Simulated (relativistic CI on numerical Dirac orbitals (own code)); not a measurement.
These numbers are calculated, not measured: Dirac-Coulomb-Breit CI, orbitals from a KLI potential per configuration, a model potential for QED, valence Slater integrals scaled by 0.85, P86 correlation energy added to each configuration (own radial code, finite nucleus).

CI space (outside the closed core [Xe] 4f14 5d10): 6s²6p⁵, 6s²6p⁴6d, 6s6p⁶, 6s²6p⁴6f, 6s²6p⁴7s, 6s²6p⁴5f, 6s²6p⁴7p, 6s6p⁵6d, 6s²6p⁴8s, 6s²6p⁴7d, 6s²6p³5f6d, 6s²6p⁴8p, 6s6p⁵6f, 6s²6p⁴9s, 6s²6p⁴8d, 6s²6p⁴7f, 6s²6p⁴5g, 6s²6p⁴9p, 6s²6p³6d6f, 6s6p⁵7s, 6s6p⁴7s², 6s6p⁵7p, 6p⁶5f, 6s6p⁵5f, 6s²6p³5f7s, 6s²6p³5f5g, 6s²6p³6d², 6s²6p²6d³, 6s²6p²6d²6f, 6s²6p²6d²7s, 6s²6p²5f6d², 6s²6p²6d²7p, 6p⁵6d², 6p⁴6d³, 6p⁴6d²6f, 6p⁴6d²7s, 6p⁴5f6d², 6p⁴6d²7p. Double excitations out of closed p, d and f shells are left out; levels of such configurations are missing from the list, as are those of other unlisted configurations, and high levels can miss mixing partners. These lack a partner that the ground configuration has and come out too high: 6s6p⁵6d, 6s²6p⁴8s, 6s²6p⁴7d, 6s²6p⁴8p, 6s6p⁵6f.

For a near-neutral ion this model can misplace configurations by up to about 10,000 cm⁻¹ (more where the count of f electrons changes) and terms by 10 to 25 % of their spread. Rates follow the energies as ν³ (E1, M1) or ν⁵ (E2), so they and the lifetimes can be off by large factors. The fine structure of a lone outer electron comes out too small, for d and f at times inverted, and misplaced configurations move strength between like terms.

Outline of the computed level scheme of Ra IV. Lowest level of each configuration: 6s²6p⁵ ²P°3/2 at 0.0000 eV; 6s²6p⁴6d ⁴D3/2 at 16.7923 eV; 6s²6p⁴7s ⁴P5/2 at 18.4735 eV; 6s²6p⁴5f ⁴F°5/2 at 19.6756 eV; 6s6p⁶ ²S1/2 at 21.7702 eV; 6s²6p⁴7p ⁴P°3/2 at 22.9255 eV.

Some strong electric-dipole decays among the lowest 45 levels: 6s²6p⁴6d ²D3/2 → 6s²6p⁵ ²P°3/2 (1.6e+10 s⁻¹); 6s²6p⁴6d ²D5/2 → 6s²6p⁵ ²P°3/2 (1.3e+10 s⁻¹); 6s6p⁶ ²S1/2 → 6s²6p⁵ ²P°3/2 (2.3e+09 s⁻¹); 6s²6p⁴6d ²P1/2 → 6s²6p⁵ ²P°3/2 (2.2e+09 s⁻¹); 6s²6p⁴6d ²D5/2 → 6s²6p⁵ ²P°3/2 (1.8e+09 s⁻¹); 6s²6p⁴6d ⁴F5/2 → 6s²6p⁵ ²P°3/2 (1.7e+09 s⁻¹); 6s²6p⁴7s ²S1/2 → 6s²6p⁵ ²P°3/2 (1.7e+09 s⁻¹); 6s²6p⁴7s ⁴P3/2 → 6s²6p⁵ ²P°3/2 (1.6e+09 s⁻¹).

Rates of lines that live on the mixing of spin multiplicities can be off by large factors.

LS names give the leading component of a level, which can be under half, so a name can repeat, a term be missing and a line seem to break the LS rules.

Time and hardware: the calculation behind this took 15 s on one thread of Arm Neoverse V1. The host was shared, so the time is rough.
